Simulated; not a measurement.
Question: The mean radii <r> (bohr) of the occupied orbitals of an atom or ion are listed with their occupations. All-electron calculation, Dirac Kohn-Sham, PBE, spin-unpolarised, spherical densities, finite nucleus; Fermi nuclear charge, rms radius of each element as measured or else 0.836 A^(1/3) + 0.57 fm. Program: a radial shooting solver on a logarithmic mesh with Libxc functionals.

| orbital | occ. | <r> |
|---|---|---|
| 1s1/2 | 2 | 0.01260 |
| 2s1/2 | 2 | 0.05167 |
| 2p1/2 | 2 | 0.04147 |
| 2p3/2 | 4 | 0.05216 |
| 3s1/2 | 2 | 0.1290 |
| 3p1/2 | 2 | 0.1199 |
| 3p3/2 | 4 | 0.1365 |
| 3d3/2 | 0.4 | 0.1159 |
| 3d5/2 | 0.6 | 0.1208 |

Name the element and its charge. Open shells, if any, are shared by 2j + 1.

Answer: Z = 97, berkelium, charge +78: Bk78+ in [Ar] 3d1. The 1s radius gives Z: for a bare nucleus <r> = (2 gamma + 1)/(2Z) with gamma = sqrt(1 - (Z/c)^2), 0.01244 bohr for Z = 97, and screening makes it slightly larger (0.01260 here). The occupations add up to 19, and the charge is Z minus that.

The run behind this needed 0.09 s on one thread (processor not recorded).
